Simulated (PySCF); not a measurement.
An unknown is described by computed data only.

Formula: C7H7BN2O.

* Dipole: 2.67 D [wB97X-D/def2-SVPD]
* 13C NMR: chemical shifts (computed TMS as zero) by class: 141.7 (1 C), 139.4 (1 C), 136.7 (1 C), 133.3 (1 C), 132.7 (1 C), 132.7 (1 C), 131.4 (1 C) ppm [GIAO PBE0/pcSseg-1]
* 1H NMR: chemical shifts (computed TMS as zero) by class: 8.54 (1 H), 7.97 (1 H), 7.81 (1 H), 7.80 (1 H), 7.73 (1 H), 7.66 (1 H), 4.23 (1 H) ppm [GIAO PBE0/pcSseg-1]
* Polarisability: 111.7 au [wB97X-D/def2-SVPD]
* UV, strongest line: among the 10 lowest singlet transitions: S9 at 6.79 eV (183 nm, f = 0.486) [TDDFT wB97X-D/def2-SVPD]
* Rotational structure: rotational constants A, B, C: 1.967, 1.054, 0.686 GHz [PBE0-D3(BJ)/def2-SVP]

Electronic properties: PySCF, gas phase, density fitting. Levels stand in brackets. The structure is a single PBE0-D3(BJ)/def2-SVP conformer in the gas phase; no vibrational or solvent corrections. Each NMR value is the plain mean over a class of atoms that symmetry, rotation or inversion makes alike.

Task: What is the compound? Reason from the data.

Result: Numbering: `[OH:1][B:2]1[NH:3][N:4]=[CH:5][c:6]2[cH:7][cH:8][cH:9][cH:10][c:11]21`. 7 carbons fall into 7 classes; from least to most shielded: unsaturated ring CH carbon [C5] (141.7 ppm), substituted aromatic carbon [C6] (139.4 ppm), aromatic CH carbon [C8] (136.7 ppm), aromatic CH carbon [C10] (133.3 ppm), aromatic CH carbon [C7] (132.7 ppm), aromatic CH carbon [C9] (132.7 ppm), substituted aromatic carbon [C11] (131.4 ppm). Hydrogen classes from least to most shielded: 1 H on a ring nitrogen, N3 (8.54 ppm), 1 H on an unsaturated ring CH carbon, C5 (7.97 ppm), 1 H on an aromatic CH carbon, C8 (7.81 ppm), 1 H on an aromatic CH carbon, C10 (7.80 ppm), 1 H on an aromatic CH carbon, C7 (7.73 ppm), 1 H on an aromatic CH carbon, C9 (7.66 ppm), 1 H on a boron-bound oxygen, O1 (4.23 ppm). The optimised geometry has point group Cs and is an asymmetric top. Structure: `OB1NN=Cc2ccccc21`. The assignments are read from this structure; whether some other isomer fits the data as well wasn't checked.

Conformer computed: `[OH:1][B:2]1[NH:3][N:4]=[CH:5][c:6]2[cH:7][cH:8][cH:9][cH:10][c:11]21`: H–O1–B2–N3 180°.

Wall time of the runs with 18 atoms in the input: PBE0/pcSseg-1 NMR shielding, 38 s; TDDFT wB97X-D/def2-SVPD, 1.8 min; PBE0-D3(BJ)/def2-SVP geometry optimisation, 2.7 min. They ran on one thread of Arm Neoverse V2. The times give a sense of scale, and aren't a controlled comparison. The hosts were shared with other jobs.
